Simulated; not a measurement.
The numbers below are computed, except where a source is named.
Species: At I. Configuration: [Hg] 6p5.

Code: a radial shooting solver on a logarithmic mesh with Libxc functionals. Model: Dirac Kohn-Sham, PBE, spin-unpolarised, spherical densities, finite nucleus; open shells fill j = l - 1/2 first; Fermi nuclear charge, rms radius 5.5391 fm.

Energy parts (eV):
part                       energy
total                  -623673.21
kinetic                 735272.40
electron-nucleus      -1585998.29
Hartree                 238361.53
exchange-correlation    -11308.84

Orbitals (lengths in bohr, moments of r in powers of bohr; r(90%) holds 90 % of the orbital's charge):
1s1/2: occ. 2; eigenvalue (eV) -95670.81; r(90%) 0.0281
2s1/2: occ. 2; eigenvalue (eV) -17328.71; r(90%) 0.100
2p1/2: occ. 2; eigenvalue (eV) -16673.39; r(90%) 0.0872
2p3/2: occ. 4; eigenvalue (eV) -14073.70; r(90%) 0.0995
3s1/2: occ. 2; eigenvalue (eV) -4227.053; r(90%) 0.244
3p1/2: occ. 2; eigenvalue (eV) -3928.144; r(90%) 0.235
3p3/2: occ. 4; eigenvalue (eV) -3342.110; r(90%) 0.259
3d3/2: occ. 4; eigenvalue (eV) -2852.215; r(90%) 0.233
3d5/2: occ. 6; eigenvalue (eV) -2728.966; r(90%) 0.239
4s1/2: occ. 2; eigenvalue (eV) -995.0676; r(90%) 0.521
4p1/2: occ. 2; eigenvalue (eV) -863.5128; r(90%) 0.527
4p3/2: occ. 4; eigenvalue (eV) -717.1712; r(90%) 0.576
4d3/2: occ. 4; eigenvalue (eV) -503.1407; r(90%) 0.595
4d5/2: occ. 6; eigenvalue (eV) -475.8470; r(90%) 0.610
4f5/2: occ. 6; eigenvalue (eV) -196.9739; r(90%) 0.653
4f7/2: occ. 8; eigenvalue (eV) -190.4802; r(90%) 0.662
5s1/2: occ. 2; eigenvalue (eV) -185.2621; r(90%) 1.12
5p1/2: occ. 2; eigenvalue (eV) -138.2225; r(90%) 1.20
5p3/2: occ. 4; eigenvalue (eV) -108.4312; r(90%) 1.32
5d3/2: occ. 4; eigenvalue (eV) -41.4481; r(90%) 1.64
5d5/2: occ. 6; eigenvalue (eV) -37.5383; r(90%) 1.70
6s1/2: occ. 2; eigenvalue (eV) -19.0321; r(90%) 2.85
6p1/2: occ. 2; eigenvalue (eV) -8.7084; r(90%) 3.55
6p3/2: occ. 3; eigenvalue (eV) -5.7730; r(90%) 4.17

The highest occupied level is 6p3/2 at -5.773 eV. Summed over all electrons, <r^2> = 76.31 bohr^2, which gives a Langevin (diamagnetic) susceptibility term of -60.4 x 10^-6 cm^3/mol. The density falls to 0.001 e/bohr^3 at r = 4.65 bohr. The electron density at the nucleus is 3.503e+06 e/bohr^3. For comparison, the ionisation energy in NIST's Atomic Spectra Database is 9.318 eV (measured). In exact Kohn-Sham theory the highest level is minus the ionisation energy, but local and semilocal functionals leave it too shallow, through self-interaction and a potential that decays too fast; potentials with the right tail come closer.

Beside tabulated values, note that spin-unpolarised runs miss the spin-polarisation part of the exchange energy of open shells.

Run time: the run behind this needed 3.6 s of wall time on one thread (processor not recorded).
